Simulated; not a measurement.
Values are calculated unless marked as measured or tabulated.
The iodine ion I+, 52 electrons, occupied as [Kr] 4d10 5s2 5p4. Code: a radial shooting solver on a logarithmic mesh with Libxc functionals. Model: scalar-relativistic Kohn-Sham, PBE, spin-polarised, spherical densities, finite nucleus; open shells are filled with parallel spins first (spin-orbit coupling, left out, can overturn this in heavy ions); Fermi nuclear charge, rms radius 4.75 fm.

Local quantities along the radius. ELF = 1/(1 + alpha^2) is the electron localisation function; alpha = (tau - tau_W)/tau_unif compares the Pauli kinetic energy density with that of the uniform gas (summed over spins). tau is taken from the large components.

```
   r/bohr * ELF (the largest magnitude, 0.999, reaches the edge; | marks zero)
 0.001932 |                                                      *
 0.002577 |                                                      *
 0.003437 |                                                      *
 0.004547 |                                                      *
 0.006065 |                                                      *
 0.008089 |                                                      *
  0.01079 |                                                      *
  0.01428 |                                                     *
  0.01904 |                                                 *
  0.02539 |                                      *
   0.0336 |                     *
  0.04481 |                 *
  0.05977 |                              *
  0.07972 |                                        *
   0.1055 |                                    *
   0.1407 |                   *
   0.1876 |                       *
   0.2483 |                                       *
   0.3311 |                                     *
   0.4417 |           *
   0.5891 |                         *
   0.7794 |                                         *
     1.04 |                               *
    1.387 |              *
    1.835 |                            *
    2.447 |                                          *
    3.263 |                                 *
    4.353 |         *
    5.759 |*
    7.681 *
```

On this mesh the ELF has minima near r = 0.039, 0.16, 0.44, 1.4 bohr, which separate the shells, and maxima near 0.080 (0.75), 0.29 (0.76), 0.78 (0.77), 2.4 (0.77).

The calculation behind this took 0.21 s of wall time on one thread of Arm Neoverse V2. The host was shared with other jobs.
